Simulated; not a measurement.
Reactions of CH7NSeSi (`CN[SiH2][SeH]`).

Calculated with an electronic-structure code (gas phase, PBE0-D4/def2-TZVP geometries, no zero-point term in ΔE). CCSD(T)/CBS is the MP2 limit (def2-TZVPP, def2-QZVPP) plus CCSD(T) − MP2 in def2-TZVPP, frozen cores. This one scheme is used for every species. DFT in def2-TZVPP. No spin–orbit coupling; open shells (•) take unrestricted orbitals. def2 core potentials past Kr. For As, Br, Ge, Se, Sn outer-core shells are correlated without core-valence functions, which leaves a few kJ/mol of doubt a bond. Scalar relativity is left out up to krypton. Each species was taken in one conformer, which may not be the lowest.

```
                                                                       reaction  CCSD(T)/CBS(def2) (eV)
                             `CN[SiH2][SeH]` + arsine → `CN[SiH2][AsH2]` + H₂Se                       ?
                                    `CN[SiH2][SeH]` + HCl → `CN[SiH2]Cl` + H₂Se                       ?
                                            `CN[SiH2][SeH]` → `NC([SiH3])[SeH]`                    1.84
`CN[SiH2][SeH]` + `C[SiH2][CH2][GeH3]` → `C[SiH2][SiH2][SeH]` + `CN[CH2][GeH3]`                    1.43
                                    `CN[SiH2][SeH]` → `C[NH]`• + `[SiH2][SeH]`•                    4.48
                                     `CN[SiH2][SeH]` + H–F → `CN[SiH2]F` + H₂Se                   -0.83
    `CN[SiH2][SeH]` + `CO[SiH](F)[SiH3]` → `CO[SiH](F)[SeH]` + `CN[SiH2][SiH3]`                    0.07
                               `CN[SiH2][SeH]` + HBr → `[SeH][SiH2]Br` + CH₃NH₂                       ?
                                     `CN[SiH2][SeH]` + H₂O → `CN[SiH2]O` + H₂Se                   -0.30
       `CN[SiH2][SeH]` + `C=[CH][SnH2][Cl]` → `[Cl][SnH2][SeH]` + `C=C[SiH2]NC`                   -0.21
```

**Question.** Fill in the missing values. (Estimate.)

**Answer.** The calculation gave: `CN[SiH2][SeH]` + arsine → `CN[SiH2][AsH2]` + H₂Se: +0.47 eV; `CN[SiH2][SeH]` + HCl → `CN[SiH2]Cl` + H₂Se: -0.40 eV; `CN[SiH2][SeH]` + HBr → `[SeH][SiH2]Br` + CH₃NH₂: -0.36 eV.

Largest T1 diagnostic: 0.014, for `[SiH2][SeH]`•.

Wall times of runs on species here (2 to 14 atoms): PBE0-D4/def2-TZVPP single point (25 runs), 0.15 to 4.1 s each on 2 to 4 threads, plus one NVIDIA H100 GPU for one of the runs; MP2/def2-QZVPP single point (19 runs), 4.9 to 37 s each on 2 to 4 threads, plus one NVIDIA H100 GPU for one of the runs; PBE0-D4/def2-TZVP relaxation (25 runs), 0.65 to 51 s each on 2 to 4 threads, plus one NVIDIA H100 GPU for one of the runs; PBE0-D4/def2-TZVP vibrational analysis (21 runs), 0.8 s to 3.3 min each on 2 to 4 threads. They ran on various AMD EPYC, Arm Neoverse and Intel Xeon processors (where recorded). Some hosts and some GPUs were shared, so the times are rough. The program was a development build.
